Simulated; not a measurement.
Isomers of CH3F3Si, relaxed with PBE0-D4/def2-TZVP; electronic energies, one conformer each and not always the lowest. Functionals use def2-TZVPP; CBS adds triple-zeta CCSD(T) − MP2 to the MP2 limit of def2-TZVPP and def2-QZVPP.

(1) Order them by energy at frozen-core CCSD(T)/CBS, lowest first. (Best estimate.)
A. `C[Si](F)(F)F`
B. `FC[SiH](F)F`
C. `FC(F)(F)[SiH3]`

(2) How do HF/CBS(def2), MP2/CBS(def2), B3LYP-D4, ωB97M-V place them (kJ/mol, against `C[Si](F)(F)F`)? (Best estimate.)

## Answers

(1) A (0.0 kJ/mol), B (292.9 kJ/mol), C (667.7 kJ/mol).

(2) The program gave:
```
          isomer  HF/CBS(def2)  MP2/CBS(def2)  B3LYP-D4  ωB97M-V
`FC(F)(F)[SiH3]`         667.3          695.4     639.0    642.1
   `FC[SiH](F)F`         290.5          303.3     279.5    285.9
```

B3LYP here is the variant with VWN-RPA as its local correlation; programs differ in this.

Wall-clock times of runs on species here: PBE0-D4/def2-TZVP vibrational analysis (3 runs), 59 s to 2.2 min each. They ran on 2 to 4 threads of Arm Neoverse V1 or Arm Neoverse V2 (where recorded). Some shared hosts; development build.
